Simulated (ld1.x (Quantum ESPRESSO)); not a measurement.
**An odd input for ld1.x (Quantum ESPRESSO) 7.5 (Pu)**

Command:

```bash
ld1.x < Pu.in > Pu.out
```

Input:

```
&input
   title='Pu', zed=94., rel=1, dft='PZ', iswitch=3, latt=1,
   config='[Rn] 5f6 6d0 7s2 7p0',
   nld=4, rlderiv=2.60, eminld=-10.0, emaxld=5.0, deld=0.04
 /
 &inputp
   pseudotype=2, tm=.true., lloc=-1, rcloc=2.25,
   nlcc=.false.,
   file_pseudopw='Pu.UPF', file_wfcaegen='ae.wfc', file_wfcncgen='nc.wfc', file_beta='beta', file_chi='chi'
 /
4
6S  1  0   2.00   0.00  1.65  1.65  0.0
6P  2  1   6.00   0.00  2.40  2.40  0.0
5D  3  2  10.00   0.00  1.40  1.40  0.0
5F  4  3   6.00   0.00  1.35  1.35  0.0
 &test
   configts(1)='5d10 5f6 6s2 6p6 6d0 7s2 7p0'
 /
```

This is an input that runs to its end, with one change: Latter correction switched on.

How does the run end?

The program runs through. The occupied levels of the test differ from the all-electron ones by at most 0.01076 Ry (unchanged input: 0.01251 Ry). All-electron levels move: 5d -7.851 Ry (was -7.791), 5f -0.214 Ry (was -0.156), 6s -3.679 Ry (was -3.620), 6p -1.713 Ry (was -1.656).

```
       Setting wfc to zero for this iteration
       (This warning will only be printed once per wavefunction)

     Computing logarithmic derivative in   2.58694
     Computing the partial wave expansion
     R is outside the sphere for l=    0 j= 0.00
     R is outside the sphere for l=    1 j= 0.00
     R is outside the sphere for l=    2 j= 0.00
     R is outside the sphere for l=    3 j= 0.00

     ---------------------- Testing the pseudopotential ----------------------

     Pu
     scalar relativistic calculation

     atomic number is 94.00   valence charge is 26.00
     dft =PZ   lsd =0 sic =0 latt =1  beta=0.20 tr2=1.0E-14
     mesh =1293 r(mesh) = 100.15362 xmin = -7.00 dx = 0.01250

     n l     nl             e AE (Ry)        e PS (Ry)    De AE-PS (Ry)
     3 2     5D   1(10.00)       -7.85145       -7.85146        0.00001
     4 3     5F   1( 6.00)       -0.21434       -0.21430       -0.00004
     1 0     6S   1( 2.00)       -3.67875       -3.67877        0.00002
     2 1     6P   1( 6.00)       -1.71299       -1.71299        0.00000
     4 2     6D   1( 0.00)       -0.17740       -0.13786       -0.03954  !
     2 0     7S   1( 2.00)       -0.36330       -0.35254       -0.01076  !
     3 1     7P   1( 0.00)       -0.18924       -0.18974        0.00049

     eps = 7.7E-15  iter = 18

     Etot =  -59112.990515 Ry,  -29556.495257 Ha, -804273.208524 eV
     Etotps =  -527.163168 Ry,    -263.581584 Ha,   -7172.420292 eV

     Ekin =     244.228639 Ry,     122.114320 Ha,    3322.899917 eV
     Encl =    -994.139605 Ry,    -497.069803 Ha,  -13525.958388 eV
     Ehrt =     441.109661 Ry,     220.554830 Ha,    6001.602678 eV
     Ecxc =     -38.438400 Ry,     -19.219200 Ha,    -522.981080 eV
     Epseu=    -179.923463 Ry,     -89.961731 Ha,   -2447.983419 eV

     ---------------------- End of pseudopotential test ----------------------
```

Run times: of two timed runs behind this, the shorter took 1.1 s of wall time and the longer 7 s, on one thread (processor not recorded).
